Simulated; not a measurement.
A nudged elastic band was laid between two geometries of ClH$_{7}$N$_{2}$SiSn (12 atoms, charge 0, multiplicity 1).

The calculation used RKS BHLYP-D4/def2-SVP.

* movable images: 7
* climbing image: yes
* spring: 5.0 eV/Å²
* optimiser: quadratic models (default)
* start path: IDPP
* force threshold: 0.05 eV/Å
* iteration limit: 60
* end points: relaxed

First end point:

```xyz
12
Properties=species:S:1:pos:R:3
N -1.997 0.415 0.498
Si -0.560 0.343 1.433
Sn 1.230 0.238 -0.399
N 1.483 -1.631 -1.120
Cl 0.137 1.592 -2.059
H -2.912 0.361 0.915
H -1.999 0.963 -0.349
H -0.550 -0.875 2.275
H -0.263 1.497 2.322
H 2.789 0.910 -0.264
H 0.635 -2.151 -1.290
H 2.083 -1.717 -1.928
```

Last end point:

```xyz
12
Properties=species:S:1:pos:R:3
N -1.995 0.417 0.499
Si -0.558 0.346 1.434
Sn 1.228 0.239 -0.402
N 1.482 -1.632 -1.118
Cl 0.132 1.585 -2.067
H -2.910 0.357 0.914
H -1.997 0.968 -0.346
H -0.547 -0.872 2.275
H -0.257 1.499 2.322
H 2.787 0.909 -0.263
H 2.078 -1.719 -1.928
H 0.633 -2.152 -1.285
```

**Question.** What changes between the two ends?

**Answer.** No bond is made or broken. The height of N1 over the plane of its neighbours goes from 0.18 to 0.18 Å. The two ends are copies of one structure, up to a mirror image or an exchange of like atoms. The height can change sign by an inversion or by a turn that exchanges like atoms.

**Question.** What energy profile does the band end with?

**Answer.** The run converged. The highest image is number 5 of 0 to 8, 0.132 eV above the ends, which have the same energy within 2 meV. A vibrational analysis at the climbing image gives one clearly imaginary mode, 134i cm⁻¹: a first-order saddle point.

| image | path coordinate (Å) | energy (eV) | height of N1 over the plane of its neighbours (Å) |
| --- | --- | --- | --- |
| 0 | 0.00 | 0.000 | 0.18 |
| 1 | 0.38 | 0.016 | 0.18 |
| 2 | 0.77 | 0.093 | 0.18 |
| 3 | 1.15 | 0.114 | 0.18 |
| 4 | 1.54 | 0.127 | 0.18 |
| 5 | 1.92 | 0.132 | 0.18 |
| 6 | 2.62 | 0.109 | 0.17 |
| 7 | 3.32 | 0.041 | 0.17 |
| 8 | 4.02 | 0.000 | 0.18 |

**Question.** What is the geometry of the highest image?

**Answer.** 
```xyz
12
Properties=species:S:1:pos:R:3
N -1.923 0.159 0.793
Si -0.360 0.221 1.500
Sn 1.142 0.414 -0.582
N 1.463 -1.238 -1.725
Cl -0.337 1.659 -1.978
H -2.751 -0.030 1.334
H -2.119 0.738 -0.009
H -0.087 -1.025 2.254
H -0.066 1.356 2.415
H 2.615 1.275 -0.533
H 0.626 -1.559 -2.193
H 1.873 -2.025 -1.241
```

**Question.** What are the harmonic wavenumbers there?

**Answer.** 134i, 47, 95, 111, 147, 193, 270, 317, 360, 437, 499, 535, 569, 604, 660, 711, 799, 857, 887, 941, 1023, 1588, 1599, 1975, 2241, 2282, 3633, 3672, 3731, 3775 cm⁻¹.

The band took 17 iterations and roughly 12 core-minutes.

Time of the run: 6.1 min on 2 threads of AMD EPYC 9R14 (Zen 4) (shared host), peak memory 0.39 GiB.
